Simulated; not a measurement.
Results of a calculation; reference values are marked as such.
Ionisation ladder of actinium, from Ac I to Ac XXII. Each ion is in the ground configuration listed by NIST, and IE = E(next ion) - E(this ion). Code: a radial shooting solver on a logarithmic mesh with Libxc functionals. Model: Dirac Kohn-Sham, exchange-only PBE, spin-unpolarised, spherical densities, finite nucleus; open shells fill j = l - 1/2 first; Fermi nuclear charge, rms radius 5.6697 fm.

| species | configuration | E (hartree) | IE, Delta-SCF (eV) | -e(HOMO) (eV) | HOMO | <r> HOMO (bohr) | IE, NIST (eV) | kind | error (eV) |
|---|---|---|---|---|---|---|---|---|---|
| Ac I | [Rn] 6d1 7s2 | -25768.0170 | 4.542 | 1.711 | 6d3/2 | 3.62 | 5.380 | exp. | -0.838 |
| Ac II | [Rn] 7s2 | -25767.8500 | 11.259 | 8.544 | 7s1/2 | 4.02 | 11.75 | semi-emp. | -0.491 |
| Ac III | [Rn] 7s1 | -25767.4363 | 17.052 | 14.067 | 7s1/2 | 3.78 | 17.44 | semi-emp. | -0.384 |
| Ac IV | [Rn] | -25766.8096 | 43.551 | 38.120 | 6p3/2 | 2.00 | 45 | semi-emp. | -1.249 |
| Ac V | [Hg] 6p5 | -25765.2092 | 54.732 | 49.065 | 6p3/2 | 1.94 | 55 | theory | -0.268 |
| Ac VI | [Hg] 6p4 | -25763.1978 | 66.351 | 60.473 | 6p3/2 | 1.89 | 67 | theory | -0.649 |
| Ac VII | [Hg] 6p3 | -25760.7594 | 78.369 | 72.296 | 6p3/2 | 1.84 | 79 | theory | -0.631 |
| Ac VIII | [Hg] 6p2 | -25757.8794 | 100.24 | 93.439 | 6p1/2 | 1.65 | 99 | theory | +1.3 |
| Ac IX | [Hg] 6p1 | -25754.1955 | 114.10 | 107.11 | 6p1/2 | 1.62 | 114 | theory | +0.2 |
| Ac X | [Hg] | -25750.0025 | 146.90 | 139.22 | 6s1/2 | 1.47 | 144 | theory | +3.0 |
| Ac XI | [Xe] 4f14 5d10 6s1 | -25744.6040 | 162.49 | 154.64 | 6s1/2 | 1.45 | 161 | theory | +1.4 |
| Ac XII | [Xe] 4f14 5d10 | -25738.6328 | 231.93 | 220.32 | 5d5/2 | 0.940 | 233 | theory | -1.1 |
| Ac XIII | [Xe] 4f14 5d9 | -25730.1094 | 255.49 | 243.63 | 5d5/2 | 0.926 | 255 | theory | +0.5 |
| Ac XIV | [Xe] 4f14 5d8 | -25720.7202 | 279.56 | 267.44 | 5d5/2 | 0.913 | 279 | theory | +0.6 |
| Ac XV | [Xe] 4f14 5d7 | -25710.4467 | 304.10 | 291.75 | 5d5/2 | 0.901 | 305 | theory | -0.9 |
| Ac XVI | [Xe] 4f14 5d6 | -25699.2711 | 329.11 | 316.53 | 5d5/2 | 0.889 | 330 | theory | -0.9 |
| Ac XVII | [Xe] 4f14 5d5 | -25687.1765 | 354.57 | 341.77 | 5d5/2 | 0.878 | 355 | theory | -0.4 |
| Ac XVIII | [Xe] 4f14 5d4 | -25674.1465 | 388.82 | 375.54 | 5d3/2 | 0.848 | 390 | theory | -1.2 |
| Ac XIX | [Xe] 4f14 5d3 | -25659.8577 | 415.64 | 402.16 | 5d3/2 | 0.838 | 416 | theory | -0.4 |
| Ac XX | [Xe] 4f14 5d2 | -25644.5831 | 442.88 | 429.20 | 5d3/2 | 0.829 | 444 | theory | -1.1 |
| Ac XXI | [Xe] 4f14 5d1 | -25628.3074 | 470.52 | 456.64 | 5d3/2 | 0.819 | 470 | theory | +0.5 |
| Ac XXII | [Xe] 4f14 | -25611.0162 | 590.37 | 575.42 | 5p3/2 | 0.759 | 610 | theory | -19.6 |

Reference values: NIST Atomic Spectra Database (exp. = measured, semi-emp. = semi-empirical, theory = theoretical value adopted there). Errors are taken from the NIST values before rounding. The ionisation energy per charge of the ion left behind rises most, in proportion, at Ac IV ([Rn]), from 5.684 to 10.888 eV. Against the entries that are not theoretical the mean signed error is -6.2 % and the largest -15.6 %. Spin polarisation and multiplet splitting are left out, so open shells lie too high by an amount that depends on their filling.

Beside tabulated values, note that spin-unpolarised runs miss the spin-polarisation part of the exchange energy of open shells.

Cost: 23 timed runs behind this needed 0.12 to 0.17 s of wall time each (median 0.15 s), on one thread (processor not recorded).
